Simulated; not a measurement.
Rn73+, 13 electrons, occupied as [Ne] 3s2 3p1 (the NIST ground configuration). All-electron calculation, Dirac Kohn-Sham, LDA (Slater exchange, Perdew-Wang correlation), spin-unpolarised, spherical densities, point nucleus; open shells are shared between the two j in proportion to 2j + 1. Program: a radial shooting solver on a logarithmic mesh with Libxc functionals.

Normalised radial functions P(r) = r R(r) (large component), r in bohr:

r          2p1/2    3s1/2    3p1/2
0.001535  0.2098   0.6698   0.1183
0.002114  0.2917   0.8069   0.1644
0.002911  0.4112   0.9470   0.2316
0.004009  0.5866   1.0693   0.3298
0.005566  0.8503   1.1382   0.4764
0.007665  1.2204   1.0942   0.6794
0.01056   1.7298   0.8687   0.9518
0.01454   2.3836   0.3967   1.2832
0.02018   3.1468  -0.3485   1.6216
0.02779   3.8194  -1.1826   1.8001
0.03827   4.1444  -1.7421   1.5796
0.0527    3.8357  -1.4866   0.7062
0.07316   2.8121  -0.0680  -0.8473
0.1007    1.5190   1.8673  -2.3804
0.1387    0.5350   2.9276  -2.9070
0.1911    0.1044   2.2902  -2.0647
0.2652    0.0084   0.9005  -0.7791
0.3653    0.0002   0.1610  -0.1382
0.503     0.0000   0.0100  -0.0088

2p1/2: eigenvalue -23813 eV, 0 radial nodes, <r> = 0.0504 bohr, 90 % of the charge inside 0.0844 bohr. 3s1/2: eigenvalue -9936.6 eV, 2 radial nodes at r = 0.0175, 0.0740 bohr, <r> = 0.150 bohr, 90 % of the charge inside 0.220 bohr. 3p1/2: eigenvalue -9729.2 eV, 1 radial node at r = 0.0620 bohr, <r> = 0.140 bohr, 90 % of the charge inside 0.210 bohr.

Timing: the calculation behind this took 0.11 s on one thread (processor not recorded).
